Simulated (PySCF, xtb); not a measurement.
B(H)3(PH3) anion (BH₆P), SMILES B.P (of its parts, which are bonded in the computed structure), charge -1, multiplicity 2.

Harmonic wavenumbers (cm⁻¹) from xtb with GFN2-xTB at its own minimum, in rising order: 93, 505, 511, 568, 794, 804, 830, 1055, 1097, 1101, 1218, 1241, 1337, 1566, 2239, 2261, 2263, 2326.

Q: What does PBE-D3(BJ)/def2-SVPD run with PySCF 2.14.0 give at its own minimum? (Estimate from the structure and the level; the computed values follow.)

A: 100, 463, 496, 557, 718, 765, 777, 854, 1012, 1060, 1092, 1093, 1188, 1631, 2294, 2300, 2349, 2373. Paired by order, the mean absolute difference is 71 cm⁻¹ and the zero-point energies are 31.2 and 30.2 kcal/mol.
